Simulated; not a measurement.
All-electron atom: Lu III in [Kr] 4d10 4f14 5s2 5p5.75 6s1 5f0.25 (fractional occupations, a model configuration). Method: scalar-relativistic Kohn-Sham, r2SCAN, spin-polarised, spherical densities, finite nucleus; open shells are filled with parallel spins first (spin-orbit coupling, left out, can overturn this in heavy ions); meta-GGA in the generalised Kohn-Sham scheme; Fermi nuclear charge, rms radius 5.37 fm; computed with a radial shooting solver on a logarithmic mesh with Libxc functionals.

Local quantities along the radius. ELF = 1/(1 + alpha^2) is the electron localisation function; alpha = (tau - tau_W)/tau_unif compares the Pauli kinetic energy density with that of the uniform gas (summed over spins); r v_xc is r times the local exchange-correlation potential of spin up (hartree bohr, multiplicative part alone). tau is taken from the large components.

r (bohr)     ELF    alpha   r v_xc
0.0009779  0.999  0.02349  -0.1338
0.001358   0.999  0.02493  -0.1597
0.001885   0.999  0.02761  -0.1949
0.002616   0.999  0.03229  -0.2408
0.003603   0.998  0.04027  -0.2969
0.005001   0.997  0.05528  -0.3660
0.006943   0.993  0.08540  -0.4455
0.009638   0.977   0.1532  -0.5341
0.01338    0.905   0.3248  -0.6280
0.01857    0.634   0.7591  -0.6192
0.02578    0.346    1.376  -0.6119
0.03579    0.430    1.151  -0.7508
0.04968    0.701   0.6539   -1.006
0.06842    0.701   0.6531   -1.093
0.09498    0.387    1.259   -1.021
0.1319     0.476    1.050   -1.246
0.183      0.731   0.6074   -1.498
0.2541     0.404    1.214   -1.193
0.3527     0.389    1.254   -1.390
0.4896     0.713   0.6341   -1.747
0.6797     0.510   0.9812   -1.484
0.9436     0.361    1.330   -1.325
1.299      0.550   0.9038   -1.295
1.804      0.374    1.295  -0.8925
2.504      0.146    2.421  -0.7908
3.476      0.476    1.049  -0.7093
4.826      0.018    7.469  -0.4459
6.699      0.003    17.04  -0.3977
9.299      0.002    24.13  -0.3390
12.91      0.000    88.68  -0.1640

On this mesh the ELF has minima near r = 0.030, 0.11, 0.30, 0.94, 2.5 bohr, which separate the shells, and maxima near 0.058 (0.74), 0.18 (0.73), 0.49 (0.71), 1.3 (0.55), 3.5 (0.48).

Run time: the run behind this took 0.39 s on one thread (processor not recorded).
